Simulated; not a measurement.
The astatine ion At+, configuration [Hg] 6p4.

All-electron calculation, Dirac Kohn-Sham, PBEsol, spin-unpolarised, spherical densities, point nucleus; open shells fill j = l - 1/2 first. Program: a radial shooting solver on a logarithmic mesh with Libxc functionals.

Energy parts (eV):
total: -623721.73
kinetic: 736661.31
electron-nucleus: -1586866.80
Hartree: 237624.81
exchange-correlation: -11141.04

Orbitals (lengths in bohr, moments of r in powers of bohr):
| orbital | occ. | eigenvalue (eV) | <r> |
|---|---|---|---|
| 1s1/2 | 2 | -95734.73 | 0.01528 |
| 2s1/2 | 2 | -17345.93 | 0.06357 |
| 2p1/2 | 2 | -16679.36 | 0.05197 |
| 2p3/2 | 4 | -14079.97 | 0.06127 |
| 3s1/2 | 2 | -4237.533 | 0.1653 |
| 3p1/2 | 2 | -3936.194 | 0.1560 |
| 3p3/2 | 4 | -3350.243 | 0.1729 |
| 3d3/2 | 4 | -2860.652 | 0.1498 |
| 3d5/2 | 6 | -2737.446 | 0.1549 |
| 4s1/2 | 2 | -1003.907 | 0.3631 |
| 4p1/2 | 2 | -871.8484 | 0.3633 |
| 4p3/2 | 4 | -725.4192 | 0.3984 |
| 4d3/2 | 4 | -511.6790 | 0.4001 |
| 4d5/2 | 6 | -484.3823 | 0.4111 |
| 4f5/2 | 6 | -205.7551 | 0.4150 |
| 4f7/2 | 8 | -199.2605 | 0.4209 |
| 5s1/2 | 2 | -194.1966 | 0.7891 |
| 5p1/2 | 2 | -147.0070 | 0.8346 |
| 5p3/2 | 4 | -117.0934 | 0.9206 |
| 5d3/2 | 4 | -50.1448 | 1.102 |
| 5d5/2 | 6 | -46.2199 | 1.139 |
| 6s1/2 | 2 | -27.4382 | 1.928 |
| 6p1/2 | 2 | -16.6777 | 2.276 |
| 6p3/2 | 2 | -13.3346 | 2.573 |

The highest occupied level is 6p3/2 at -13.335 eV. For comparison, the ionisation energy in NIST's Atomic Spectra Database is 17.88 eV (semi-empirical). In exact Kohn-Sham theory the highest level is minus the ionisation energy, but local and semilocal functionals leave it too shallow, through self-interaction and a potential that decays too fast; potentials with the right tail come closer. The density falls to 0.001 e/bohr^3 at r = 4.28 bohr. Summed over all electrons, <r^2> = 63.10 bohr^2, which gives a Langevin (diamagnetic) susceptibility term of -50 x 10^-6 cm^3/mol.

Beside tabulated values, note that spin-unpolarised runs miss the spin-polarisation part of the exchange energy of open shells.

The calculation behind this took 0.25 s (wall time) on one thread (processor not recorded).
